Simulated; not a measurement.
Saddle point of CH$_{5}$FOSSi, closed shell (CH₄OSSi ([OH][C]([SiH3])[S]) + HF → CH₄OSSi ([O][C]([SiH3])[SH]) + HF; bonds formed: H1–F7, S5–H6; bonds broken: H1–O2, H6–F7), PBE0-D4/def2-TZVP structure:

```xyz
10
angstrom
H -0.0225 1.2505 -1.6049
O -0.1242 0.1449 -1.2589
C 0.0094 0.1003 -0.0019
Si -0.1117 -1.6212 0.8226
S 0.2884 1.4759 0.9494
H 0.2546 2.3147 -0.3252
F 0.1281 2.4269 -1.5919
H 0.0330 -1.4569 2.2859
H 0.9797 -2.4504 0.2590
H -1.4350 -2.1847 0.4659
```

Energies are electronic, without zero-point energy. Barriers and step energies count from the start structure reached by relaxing down the imaginary mode; all methods use the PBE0-D4 structures, on which another method's saddle can fall below an end. Computed with an electronic-structure code (basis: def2-TZVPP, with def2-QZVPP for the basis limit); correlated methods freeze the cores. B3LYP uses VWN-RPA correlation. Extrapolation: Hartree–Fock as exp(−7.88 √X), correlation as X^−2.97.

```
      method  barrier (eV)  step energy (eV)
       SPW92         0.046             0.140
      PBE-D4         0.235             0.001
     BLYP-D4         0.309            -0.064
   r2SCAN-D4         0.292            -0.003
      B97M-V         0.476            -0.043
     PBE0-D4         0.390             0.018
    B3LYP-D4         0.423            -0.039
  r2SCAN0-D4         0.424             0.018
    BHLYP-D4             ?            -0.036
CAM-B3LYP-D4         0.426            -0.027
     wB97X-V         0.454            -0.041
     wB97M-V         0.505             0.008
      B2PLYP             ?            -0.026
    PBE-QIDH         0.485             0.024
  RPA on PBE         0.468            -0.041
          HF         0.937            -0.132
         MP2             ?             0.016
        CCSD         0.611            -0.043
     CCSD(T)         0.530            -0.017
```

**Question.** Fill in the withheld barriers. (To be estimated.)

**Answer.** Computed: B2PLYP 0.465; BHLYP-D4 0.596; MP2 0.492 eV. Each is the energy of the saddle less that of the start structure, by the same method.

For comparison, the barrier by CCSD(T) at an estimated basis limit (MP2 extrapolated from triple and quadruple zeta, plus CCSD(T) − MP2 in triple zeta) is 0.543 eV.

T1 diagnostic: at most 0.019.

Labels in which every atom is bracketed show which atoms are joined, not bond orders.

For scale, one of the runs: CCSD(T)/def2-TZVPP, 247 basis functions, launched by `dft run in.yaml --threads 4 --pin off --events-out ev --progress --plain --max-ram 9574MiB`. Time: 3.4 min of wall clock on 4 CPU threads of an Intel Xeon; the host was shared. Peak host memory: 5.1 GiB.
